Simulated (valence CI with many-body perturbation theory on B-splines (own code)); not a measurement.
Values are calculated unless marked as measured or tabulated.
## Th LI: what the settings do

Method: configuration interaction combined with many-body perturbation theory (CI+MBPT): four valence electrons over a frozen Dirac-Fock core [Kr], radial functions for each j: 6 s, 6 p, 5 d, 5 f, 1 g, with the one-electron correlation potential Σ1 (screened to all orders), the two-electron term Σ2, the three-electron term Σ3, Breit, model QED; selected single and double excitations, second order for the rest, scaled by the run's own slope (own B-spline code, finite nucleus).

No measured spectrum was set against this ion. As an estimate, large intervals hold to a few tenths of a per cent, small ones and those within an open d or f shell to about a per cent. Only levels of the ground parity were solved; by the run's estimate the other parity begins above the list, which can be wrong where configurations are misplaced.

The reference run has the lowest level (4d3/2^4) J=0 and an ionisation energy of 2865.57 eV. Its largest variational space holds 8971 state functions.

Levels are named by their leading jj configuration (3d3/2^4 stands for four electrons in 3d with j = 3/2), which in mixed levels can hold well under half, so a name can repeat and another be missing. Letters in brackets count levels of one name in rising energy.

Changed runs:
A. scale of Σ1 1 → 0; scale of Σ2 1 → 0; three-electron term on → off
B. selection threshold (hartree) 2e-08 → 1e-06; shift of the energy in Σ1 (hartree) 0 → 32.4
C. selection threshold (hartree) 2e-08 → 2e-07
D. box radius (bohr) 2.928 → 0.65 (bad on purpose)

Excitation energies of the reference run in cm⁻¹, and shifts in cm⁻¹:

| Level | Reference | A | B | C | D |
| --- | --- | --- | --- | --- | --- |
| (4d3/2^3 4d5/2) J=1 | 379069 | -2857 | +2139 | +0.6 |  |
| (4d3/2^3 4d5/2) J=4 | 432433 | +1339 | +2147 | -0.5 |  |
| (4d3/2^3 4d5/2) J=2 | 444759 | +194 | +2184 | -0.7 |  |
| (4d3/2^3 4d5/2) J=3 | 457312 | +1731 | +2173 | -0.7 |  |
| (4d3/2^2 4d5/2^2) J=2 [a] | 794461 | -4084 | +4230 | -0.3 |  |
| (4d3/2^2 4d5/2^2) J=0 [a] | 795315 | -4859 | +4258 | +0.2 |  |
| (4d3/2^2 4d5/2^2) J=4 [a] | 810438 | -2455 | +4275 | -0.3 |  |
| (4d3/2^2 4d5/2^2) J=3 [a] | 815731 | -1978 | +4276 | -0.6 |  |
| (4d3/2^2 4d5/2^2) J=5 | 834223 | +348 | +4265 | -0.9 |  |
| (4d3/2^2 4d5/2^2) J=6 | 849565 | +1625 | +4259 | -0.2 |  |
| (4d3/2^2 4d5/2^2) J=1 | 853253 | -1700 | +4290 | -1.0 |  |
| (4d3/2^2 4d5/2^2) J=3 [b] | 864894 | +308 | +4259 | -1.1 |  |
| Ionisation energy (eV) | 2865.57 | -5.68 | +0.66 | +4e-05 | -27.32 |

A blank means that the level has no clear partner in that run.

Time and hardware: 5 timed runs behind this took 35 to 56 s of wall time each (median 53 s), on one thread of Arm Neoverse N1. The hosts were shared, so the times are rough.
